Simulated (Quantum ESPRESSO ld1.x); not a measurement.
The numbers below are computed, except where a source is named.
Species: Md XXVI. Configuration: [Xe] 4f14 5d6 6s2 (not the ground configuration). Code: ld1.x of Quantum ESPRESSO 7.5. Model: Dirac Kohn-Sham, BLYP, spin-unpolarised, spherical densities, point nucleus; open shells are shared between the two j in proportion to 2j + 1. Some entries of the table are withheld. Estimate them.

| orbital | occ. | eigenvalue (eV) | <r^2> (bohr^2) |
|---|---|---|---|
| 1s1/2 | 2 | -146922 | 0.0001977 |
| 2s1/2 | 2 | -29003.5 | (1) |
| 2p1/2 | 2 | -28050.6 | 0.001932 |
| 2p3/2 | 4 | -21879.4 | 0.003089 |
| 3s1/2 | 2 | -8022.01 | 0.01865 |
| 3p1/2 | 2 | -7593.47 | (2) |
| 3p3/2 | 4 | -6134.95 | (3) |
| 3d3/2 | 4 | (4) | 0.01675 |
| 3d5/2 | 6 | (5) | 0.01832 |
| 4s1/2 | 2 | -2620.86 | (6) |
| 4p1/2 | 2 | -2423.46 | (7) |
| 4p3/2 | 4 | -2021.93 | (8) |
| 4d3/2 | 4 | -1719.18 | 0.1046 |
| 4d5/2 | 6 | -1648.06 | 0.1120 |
| 4f5/2 | 6 | -1250.48 | 0.09934 |
| 4f7/2 | 8 | -1230.34 | 0.1026 |
| 5s1/2 | 2 | -1070.02 | 0.3226 |
| 5p1/2 | 2 | -985.684 | (9) |
| 5p3/2 | 4 | -867.897 | (10) |
| 5d3/2 | 2.4 | -741.701 | 0.4646 |
| 5d5/2 | 3.6 | -721.823 | 0.4900 |
| 6s1/2 | 2 | -565.990 | 0.9939 |

Answer. 
(1) 2s1/2 <r^2> (bohr^2): 0.002867
(2) 3p1/2 <r^2> (bohr^2): 0.01660
(3) 3p3/2 <r^2> (bohr^2): 0.02261
(4) 3d3/2 eigenvalue (eV): -5491.10
(5) 3d5/2 eigenvalue (eV): -5213.68
(6) 4s1/2 <r^2> (bohr^2): 0.08444
(7) 4p1/2 <r^2> (bohr^2): 0.08323
(8) 4p3/2 <r^2> (bohr^2): 0.1082
(9) 5p1/2 <r^2> (bohr^2): 0.3377
(10) 5p3/2 <r^2> (bohr^2): 0.4215

Timing: the run behind this took 0.79 s of wall time on one thread of Intel Xeon at 2.6 GHz. The host was shared with other jobs, which can slow a run.
